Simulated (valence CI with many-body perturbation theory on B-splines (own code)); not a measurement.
## Ts CV: calculated level list

Level of theory: configuration interaction combined with many-body perturbation theory (CI+MBPT): three valence electrons over a frozen Dirac-Fock core [Ne], a basis of 11 s, 11 p, 10 d, 8 f, 5 g, 2 h functions for each j, with the one-electron correlation potential Σ1 (screened to all orders), the two-electron term Σ2, the three-electron term Σ3, Breit, model QED; selected single and double excitations, second order for the rest, scaled by the run's own slope (own B-spline code, finite nucleus).

The last digits are not significant, and no measured levels were compared; by estimate large intervals hold to a few tenths of a per cent, small ones and those within an open d or f shell to about a per cent. The start configuration was taken from a lighter ion of the sequence.

Levels 1 to 45 of 167, with energies above the lowest level, (3s^2 3p1/2) J=1/2. "Leading %" is the weight of the configuration and term that name the level; weights of strongly mixed levels are sums over their largest components and can fall short. In the jj column 3d3/2^4 stands for four electrons in 3d with j = 3/2.

| No. | Configuration | Term | J | E (eV) | Leading % | g | Second component | Leading jj |
| --- | --- | --- | --- | --- | --- | --- | --- | --- |
| 1 | 3s2.3p | 2P° | 1/2 | 0.0 | 100 | 0.605 |  | 3s^2 3p1/2 (100 %) |
| 2 | 3s.3p2 | 4P | 1/2 | 326.6 | 46 | 1.964 | 33 % 3s.3p2 2S | 3s 3p1/2^2 (100 %) |
| 3 | 3s2.3p | 2P° | 3/2 | 3919.6 | 99 | 1.295 |  | 3s^2 3p3/2 (99 %) |
| 4 | 3s.3p2 | 4P | 3/2 | 4183.2 | 85 | 1.564 | 12 % 3s.3p2 2D | 3s 3p1/2 3p3/2 (99 %) |
| 5 | 3s.3p2 | 2D | 5/2 | 4216.6 | 66 | 1.290 | 34 % 3s.3p2 4P | 3s 3p1/2 3p3/2 (100 %) |
| 6 | 3s.3p2 | 2D | 3/2 | 4247.6 | 40 | 0.972 | 32 % 3s.3p2 2P | 3s 3p1/2 3p3/2 (76 %) |
| 7 | 3s.3p2 | 2P | 1/2 | 4271.2 | 67 | 1.300 | 33 % 3s.3p2 4P | 3s 3p1/2 3p3/2 (100 %) |
| 8 | 3s2.3d | 2D | 3/2 | 4348.1 | 75 | 0.810 | 16 % 3s.3p2 2D | 3s^2 3d3/2 (75 %) |
| 9 | 3s.3p.3d | 4F° | 3/2 | 4552.5 | 59 | 0.653 | 13 % 3s.3p.3d 2D° | 3s 3p1/2 3d3/2 (85 %) |
| 10 | 3p3 | 2P° | 3/2 | 4583.5 | 32 | 1.092 | 18 % 3p3 2D° | 3p1/2^2 3p3/2 (64 %) |
| 11 | 3s.3p.3d | 2F° | 5/2 | 4592.4 | 39 | 0.972 | 36 % 3s.3p.3d 4F° | 3s 3p1/2 3d3/2 (100 %) |
| 12 | 3s.3p.3d | 4D° | 1/2 | 4650.8 | 51 | 0.413 | 43 % 3s.3p.3d 2P° | 3s 3p1/2 3d3/2 (100 %) |
| 13 | 3s.3p.3d | 2P° | 3/2 | 4673.7 | 25 | 1.217 | 22 % 3s.3p.3d 4D° | 3s 3p1/2 3d3/2 (80 %) |
| 14 | 3p2.3d | 2D | 3/2 | 4952.9 | 44 | 0.759 | 31 % 3p2.3d 4F | 3p1/2^2 3d3/2 (99 %) |
| 15 | 3s2.3d | 2D | 5/2 | 4993.9 | 99 | 1.165 |  | 3s^2 3d5/2 (99 %) |
| 16 | 3s.3p.3d | 4P° | 5/2 | 5263.0 | 39 | 1.331 | 32 % 3s.3p.3d 4D° | 3s 3p1/2 3d5/2 (100 %) |
| 17 | 3s.3p.3d | 2F° | 7/2 | 5292.3 | 43 | 1.198 | 35 % 3s.3p.3d 4F° | 3s 3p1/2 3d5/2 (100 %) |
| 18 | 3s.3p.3d | 2F° | 5/2 | 5313.0 | 49 | 1.008 | 25 % 3s.3p.3d 2D° | 3s 3p1/2 3d5/2 (100 %) |
| 19 | 3s.3p.3d | 2P° | 3/2 | 5316.9 | 40 | 1.112 | 30 % 3s.3p.3d 2D° | 3s 3p1/2 3d5/2 (99 %) |
| 20 | 3p2.3d | 2D | 5/2 | 5655.3 | 38 | 1.166 | 18 % 3p2.3d 4D | 3p1/2^2 3d5/2 (99 %) |
| 21 | 3s.3p2 | 4P | 5/2 | 8124.6 | 66 | 1.422 | 34 % 3s.3p2 2D | 3s 3p3/2^2 (100 %) |
| 22 | 3s.3p2 | 2S | 1/2 | 8193.3 | 67 | 1.933 | 21 % 3s.3p2 4P | 3s 3p3/2^2 (100 %) |
| 23 | 3s.3p2 | 2P | 3/2 | 8205.0 | 56 | 1.166 | 33 % 3s.3p2 2D | 3s 3p3/2^2 (100 %) |
| 24 | 3p3 | 2D° | 5/2 | 8466.3 | 59 | 1.173 | 16 % 3s.3p.3d 4D° | 3p1/2 3p3/2^2 (59 %) |
| 25 | 3p3 | 4S° | 3/2 | 8481.1 | 47 | 1.417 | 38 % 3p3 2D° | 3p1/2 3p3/2^2 (86 %) |
| 26 | 3p3 | 2P° | 1/2 | 8511.3 | 64 | 1.054 | 22 % 3s.3p.3d 4P° | 3p1/2 3p3/2^2 (64 %) |
| 27 | 3s.3p.3d | 4D° | 3/2 | 8519.5 | 42 | 1.211 | 27 % 3s.3p.3d 4P° | 3s 3p3/2 3d3/2 (91 %) |
| 28 | 3s.3p.3d | 4P° | 1/2 | 8523.3 | 58 | 1.647 | 21 % 3s.3p.3d 4D° | 3s 3p3/2 3d3/2 (85 %) |
| 29 | 3s.3p.3d | 2F° | 7/2 | 8531.4 | 50 | 1.167 | 42 % 3s.3p.3d 4F° | 3s 3p3/2 3d3/2 (100 %) |
| 30 | 3s.3p.3d | 4F° | 5/2 | 8533.9 | 26 | 1.119 | 25 % 3p3 2D° | 3s 3p3/2 3d3/2 (74 %) |
| 31 | 3s.3p.3d | 2D° | 3/2 | 8588.7 | 54 | 0.987 | 15 % 3s.3p.3d 4P° | 3s 3p3/2 3d3/2 (94 %) |
| 32 | 3s.3p.3d | 2F° | 5/2 | 8603.7 | 52 | 0.977 | 15 % 3p3 2D° | 3s 3p3/2 3d3/2 (85 %) |
| 33 | 3s.3p.3d | 2P° | 1/2 | 8620.8 | 54 | 0.598 | 20 % 3p3 2P° | 3s 3p3/2 3d3/2 (80 %) |
| 34 | 3p2.3d | 2F | 5/2 | 8815.7 | 44 | 0.933 | 35 % 3p2.3d 4F | 3p1/2 3p3/2 3d3/2 (90 %) |
| 35 | 3p2.3d | 4F | 3/2 | 8831.6 | 41 | 0.848 | 25 % 3p2.3d 4D | 3p1/2 3p3/2 3d3/2 (98 %) |
| 36 | 3p2.3d | 4D | 1/2 | 8838.3 | 80 | 0.151 | 16 % 3p2.3d 2P | 3p1/2 3p3/2 3d3/2 (100 %) |
| 37 | 3p2.3d | 2G | 7/2 | 8845.4 | 58 | 0.973 | 24 % 3p2.3d 2F | 3p1/2 3p3/2 3d3/2 (100 %) |
| 38 | 3p2.3d | 2D | 3/2 | 8892.8 | 24 | 0.949 | 22 % 3s.3d2 4F | 3p1/2 3p3/2 3d3/2 (66 %) |
| 39 | 3p2.3d | 2D | 5/2 | 8893.8 | 28 | 1.079 | 22 % 3p2.3d 4F | 3p1/2 3p3/2 3d3/2 (81 %) |
| 40 | 3p2.3d | 2P | 1/2 | 8902.1 | 29 | 1.683 | 27 % 3p2.3d 4P | 3p1/2 3p3/2 3d3/2 (80 %) |
| 41 | 3s.3d2 | 4F | 3/2 | 8940.1 | 47 | 0.712 | 16 % 3p2.3d 2D | 3s 3d3/2^2 (64 %) |
| 42 | 3s.3d2 | 4F | 5/2 | 8969.1 | 26 | 1.026 | 22 % 3s.3d2 2F | 3s 3d3/2^2 (71 %) |
| 43 | 3s.3d2 | 4P | 1/2 | 9003.9 | 37 | 1.955 | 30 % 3s.3d2 2S | 3s 3d3/2^2 (80 %) |
| 44 | 3s.3p.3d | 4F° | 9/2 | 9148.7 | 100 | 1.295 |  | 3s 3p3/2 3d5/2 (100 %) |
| 45 | 3s.3p.3d | 2D° | 5/2 | 9188.4 | 44 | 1.321 | 39 % 3s.3p.3d 4P° | 3s 3p3/2 3d5/2 (100 %) |

The ionisation energy to 3s2 1S_0 of the next ion comes out as 22239 eV. All 167 levels together are meant to be complete up to 14399.3 eV.

The calculation behind this needed 92 s of wall time on one thread of Arm Neoverse V1. The host was shared with other jobs, which can slow a run.
